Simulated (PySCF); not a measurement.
Al(H)2(Me)(PH3) (CH8AlP), SMILES P.[CH3][AlH2] (of its parts, which are bonded in the computed structure), neutral, multiplicity 1.

Geometry: B3LYP-D3(BJ)/def2-SVP.

Calculation: TDDFT-CAM-B3LYP/def2-SVPD (PySCF).

Vertical excitations.  State labels are in the subgroup Cs.

Computed UV-visible absorptions:
```json
[
 {"state": "S1", "symmetry": "A\"", "energy (eV)": "6.62", "λ (nm)": "187", "f": "0.001", "main pairs": "HOMO−1→LUMO+1 59 %, HOMO−1→LUMO 25 %"},
 {"state": "S2", "symmetry": "A'", "energy (eV)": "6.63", "λ (nm)": "187", "f": "0.072", "main pairs": "HOMO→LUMO+1 76 %"},
 {"state": "S3", "symmetry": "A'", "energy (eV)": "6.79", "λ (nm)": "183", "f": "0.031", "main pairs": "HOMO→LUMO 66 %, HOMO→LUMO+1 16 %"},
 {"state": "S4", "symmetry": "A\"", "energy (eV)": "7.01", "λ (nm)": "177", "f": "0.003", "main pairs": "HOMO→LUMO+2 56 %, HOMO−1→LUMO+1 20 %, HOMO−1→LUMO 15 %"},
 {"state": "S5", "symmetry": "A\"", "energy (eV)": "7.07", "λ (nm)": "175", "f": "0.018", "main pairs": "HOMO−1→LUMO 39 %, HOMO→LUMO+2 38 %, HOMO−1→LUMO+1 15 %"},
 {"state": "S6", "symmetry": "A'", "energy (eV)": "7.17", "λ (nm)": "173", "f": "0.046", "main pairs": "HOMO−1→LUMO+2 85 %"},
 {"state": "S7", "symmetry": "A'", "energy (eV)": "7.33", "λ (nm)": "169", "f": "0.004", "main pairs": "HOMO→LUMO+3 58 %, HOMO→LUMO 10 %"},
 {"state": "S8", "symmetry": "A\"", "energy (eV)": "7.40", "λ (nm)": "168", "f": "0.054", "main pairs": "HOMO−1→LUMO+3 77 %, HOMO−1→LUMO 12 %"},
 {"state": "S9", "symmetry": "A'", "energy (eV)": "7.46", "λ (nm)": "166", "f": "0.025", "main pairs": "HOMO−2→LUMO+1 69 %, HOMO−2→LUMO+3 13 %"},
 {"state": "S10", "symmetry": "A\"", "energy (eV)": "7.54", "λ (nm)": "164", "f": "0.006", "main pairs": "HOMO−2→LUMO+2 79 %"},
 {"state": "T1", "symmetry": "A\"", "energy (eV)": "6.19", "λ (nm)": "200", "f": "0", "main pairs": "HOMO−1→LUMO+1 43 %, HOMO−1→LUMO 23 %, HOMO−2→LUMO+2 9 %"},
 {"state": "T2", "symmetry": "A'", "energy (eV)": "6.23", "λ (nm)": "199", "f": "0", "main pairs": "HOMO→LUMO+1 71 %"},
 {"state": "T3", "symmetry": "A'", "energy (eV)": "6.39", "λ (nm)": "194", "f": "0", "main pairs": "HOMO−2→LUMO+1 53 %, HOMO−2→LUMO+3 11 %, HOMO→LUMO 10 %, HOMO→LUMO+1 9 %"},
 {"state": "T4", "symmetry": "A\"", "energy (eV)": "6.51", "λ (nm)": "190", "f": "0", "main pairs": "HOMO−2→LUMO+2 78 %"}
]
```
Triplets are in the Tamm–Dancoff approximation, which puts them higher than full response would, so one can lie above its singlet here.
